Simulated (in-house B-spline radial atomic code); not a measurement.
Ionisation energies with and without relativity, with size and susceptibility from the Dirac run. Dirac energy differences include first-order Breit, QED and recoil terms. NIST's values go from ground level to ground level; the uncertainty of those that are theory runs from under 0.1 % in few-electron ions to several per cent in heavy many-electron ones. Computed with an all-electron radial atomic-structure program (B-spline basis): non-relativistic Hartree-Fock and Dirac-Hartree-Fock, averages of the configuration (point nuclei without relativity, finite nuclei with it).

For ions that NIST doesn't list, the configuration is carried over from the isoelectronic series.

```
 ion           configuration  configuration after  ionisation non-relativistic (eV)  ionisation Dirac Breit and QED (eV)  tabulated value (eV)  radius at density 0.001 (bohr)  diamagnetic susceptibility (10⁻⁶ cm³/mol)
Ne2+            [He] 2s2 2p4         [He] 2s2 2p3                             65.59                                65.57               63.4233                           2.344                                    -3.9337
 P2+            [Ne] 3s2 3p1             [Ne] 3s2                                 ?                                    ?                     ?                               ?                                          ?
 S2+            [Ne] 3s2 3p2         [Ne] 3s2 3p1                             33.31                                33.30                 34.86                           3.402                                    -11.981
Ti2+                [Ar] 3d2             [Ar] 3d1                             25.67                                25.52              27.49171                           3.107                                    -13.074
Xe2+       [Kr] 4d10 5s2 5p4    [Kr] 4d10 5s2 5p3                             30.67                                30.84                 31.05                           3.886                                    -34.281
Gd2+            [Xe] 4f7 5d1             [Xe] 4f7                             19.56                                18.92                 20.54                           3.707                                    -33.677
Ho2+               [Xe] 4f11            [Xe] 4f10                                 ?                                    ?                     ?                               ?                                          ?
Np2+                [Rn] 5f5             [Rn] 5f4                                 ?                                    ?                     ?                               ?                                          ?
Db2+       [Rn] 5f14 6d2 7s1        [Rn] 5f14 6d2                             18.62                                22.94                  23.1                           4.152                                    -47.849
Bh2+       [Rn] 5f14 6d4 7s1        [Rn] 5f14 6d4                             19.69                                25.18                  26.7                           4.065                                    -48.804
Hs2+       [Rn] 5f14 6d5 7s1    [Rn] 5f14 6d4 7s1                                 -                                26.97                  29.3                           4.009                                    -48.974
Mc2+  [Rn] 5f14 6d10 7s2 7p1   [Rn] 5f14 6d10 7s2                             20.81                                22.38                     -                           4.016                                    -52.682
```

Task: Fill in the row of P2+.

Result: ionisation non-relativistic (eV): 29.43; ionisation Dirac Breit and QED (eV): 29.42; tabulated value (eV): 30.20264; radius at density 0.001 (bohr): 3.478; diamagnetic susceptibility (10⁻⁶ cm³/mol): -11.138.

Task: Fill in the row of Ho2+.

Result: ionisation non-relativistic (eV): 25.42; ionisation Dirac Breit and QED (eV): 20.89; tabulated value (eV): 22.79; radius at density 0.001 (bohr): 3.328; diamagnetic susceptibility (10⁻⁶ cm³/mol): -29.397.

Task: Fill in the row of Np2+.

Result: ionisation non-relativistic (eV): 23.37; ionisation Dirac Breit and QED (eV): 17.28; tabulated value (eV): 19.7; radius at density 0.001 (bohr): 3.782; diamagnetic susceptibility (10⁻⁶ cm³/mol): -45.487.

Cost: 47 timed runs behind this took 0.03 to 2.4 s of wall time each (median 0.71 s), on one thread (processor not recorded).
